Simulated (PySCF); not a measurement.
Vibration and rotation of BeAt

UHF-CCSD(T) constants of BeAt, ²Σ⁺ (doublet), unpaired electrons σ ↑ (PySCF, scalar-relativistic core potentials, basis sets Be cc-pVDZ, At cc-pVDZ-PP with ECP60; masses 9.0122 and 209.9871 u):

- ωe: 579.3 cm⁻¹
- ωexe: 2.99 cm⁻¹
- Be: 0.37275 cm⁻¹
- αe: 0.00272 cm⁻¹
- De to Be + At: 2.01 eV

Question: What force constant and bond length do these constants imply?

Answer: Reduced mass μred = 8.6413 u; k = 5.8918×10⁻⁷·μred·ωe² (u, cm⁻¹, mdyn/Å) = 1.71 mdyn/Å; Re = √(16.8576/(μred·Be)) (u, cm⁻¹, Å) = 2.288 Å.

Question: Estimate the centrifugal constant D from the Kratzer relation and find the Dunham coefficient a1.

Answer: D = 4Be³/ωe² = 6.17e-07 cm⁻¹; a1 = −1 − αeωe/(6Be²) = -2.89.

Correlated steps freeze 4 core orbitals. Correlated levels converge slowly with the basis: in double zeta they bind strong bonds too weakly, by up to about 1 eV, and carry superposition errors of some tenths. These are scalar-relativistic numbers at best; spin–orbit coupling would shift them, the dissociation energy most. The state is the lowest determinant that a PBE0 search found; another state may lie lower at other levels.
